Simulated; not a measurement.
**1,2-elimination**

Start structure (CH8SSi2, singlet), relaxed at PBE0-D4/def2-TZVP:

Si1  (-0.278, -0.023, -0.710)
Si2  (1.772, 0.574, 0.247)
S3  (-0.163, -2.070, -1.356)
H4  (0.201, -2.549, -0.154)
H5  (-0.491, 0.718, -1.983)
C6  (-1.709, 0.273, 0.457)
H7  (2.061, -0.350, 1.380)
H8  (1.749, 1.965, 0.780)
H9  (2.867, 0.459, -0.752)
H10  (-2.648, -0.035, -0.007)
H11  (-1.582, -0.295, 1.382)
H12  (-1.778, 1.333, 0.716)
(Å)

The step: CH₈SSi₂ ([CH3][SiH]([SiH3])[SH]) → CH₄SSi ([CH3][SiH][S]) + SiH₄; bonds formed: Si2–H4; bonds broken: Si1–Si2, S3–H4. Computed with an electronic-structure code (basis: def2-TZVPP and def2-QZVPP); correlated methods freeze the cores. Extrapolation: Hartree–Fock as exp(−7.88 √X), correlation as X^−2.97. Energies below are by CCSD(T) at an estimated basis limit (MP2 extrapolated from triple and quadruple zeta, plus CCSD(T) − MP2 in triple zeta).

(1) What are the electronic barrier and the energy of the step, from the start structure to the end structure? (Judge from chemistry; the value comes from the calculation.)

The T1 diagnostic stays at or below 0.016.

## Answers

(1) Computed: Barrier 50.51 kcal/mol; step energy 23.90 kcal/mol (uphill); reverse barrier, their difference, 26.61 kcal/mol. Barrier and step energy count from the start structure, the reverse barrier from the end structure.

The saddle point: One imaginary mode of 1088i cm⁻¹.
| pair | start (Å) | saddle (Å) | end (Å) |
| --- | --- | --- | --- |
| Si2–H4 | 3.52 | 1.83 | 1.50 |
| Si1–Si2 | 2.34 | 2.60 | 3.37 |
| S3–H4 | 1.34 | 1.89 | 3.29 |

Zero-point energy (harmonic, PBE0-D4): ZPE is 50.25 kcal/mol at the start and 48.41 kcal/mol at the saddle, so the barrier goes from 50.51 to 48.67 kcal/mol.

Labels in which every atom is bracketed show which atoms are joined, not bond orders.

For scale, one of the runs: CCSD(T)/def2-TZVPP, 269 basis functions, launched by `dft run in.yaml --threads 4 --pin off --events-out ev --progress --plain --max-ram 9574MiB`. The run took 98 s on 4 CPU threads of an Arm Neoverse V2 (shared host), with 6.2 GiB of host memory at its peak.
